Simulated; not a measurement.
Values are calculated unless marked as measured or tabulated.
Isoelectronic series with 10 electrons, each ion in its NIST ground configuration. Code: a radial shooting solver on a logarithmic mesh with Libxc functionals. Model: scalar-relativistic Kohn-Sham, r2SCAN, spin-polarised, spherical densities, finite nucleus; meta-GGA in the generalised Kohn-Sham scheme; Fermi nuclear charge, rms radius of each element as measured or else 0.836 A^(1/3) + 0.57 fm. Total energies (hartree) and orbital eigenvalues (eV) (* marks an orbital that is empty in some or all of the ions):

ion    configuration  E (hartree)        3d*        3p*        3s*         2p         2s
Sn40+           [Ne]  -4715.56550  -2510.878  -2645.121  -2773.292  -6406.467  -6830.623
I43+            [Ne]  -5345.83359  -2897.876  -3048.690  -3197.656  -7348.052  -7843.111
Ba46+           [Ne]   -6019.9856  -3312.882  -3482.186  -3655.360  -8357.313  -8935.379
Pr49+           [Ne]   -6739.1557  -3756.012  -3945.981  -4147.351  -9435.114  -10110.30
Sm52+           [Ne]   -7504.5573  -4227.390  -4440.477  -4674.671  -10582.38  -11371.03
Tb55+           [Ne]   -8317.6445  -4727.149  -4966.102  -5238.523  -11800.10  -12721.27
Er58+           [Ne]   -9179.8203  -5255.434  -5523.317  -5840.162  -13089.32  -14164.84
Lu61+           [Ne]  -10092.8497  -5812.395  -6112.610  -6481.078  -14451.16  -15706.34
W64+            [Ne]  -11058.6669  -6398.195  -6734.505  -7162.930  -15886.80  -17350.95
Ir67+           [Ne]  -12079.2665  -7013.003  -7389.557  -7887.499  -17397.50  -19104.19
Hg70+           [Ne]  -13156.9628  -7657.002  -8078.357  -8656.827  -18984.59  -20972.48
Bi73+           [Ne]  -14294.3755  -8330.380  -8801.534  -9473.231  -20649.45  -22963.15
Rn76+           [Ne]  -15494.1351  -9033.339  -9559.754  -10339.16  -22393.60  -25083.95
Ac79+           [Ne]  -16760.2198  -9766.085  -10353.72  -11257.94  -24218.56  -27345.65
U82+            [Ne]  -18095.1511  -10528.84  -11184.19  -12232.27  -26126.03  -29756.83
Am85+           [Ne]  -19504.2839  -11321.84  -12051.94  -13266.62  -28117.69  -32332.18
Cf88+           [Ne]  -20992.7573  -12145.31  -12957.82  -14365.60  -30195.36  -35086.97

Cost: 17 timed runs behind this needed 0.05 s of wall time each, on one thread (processor not recorded).
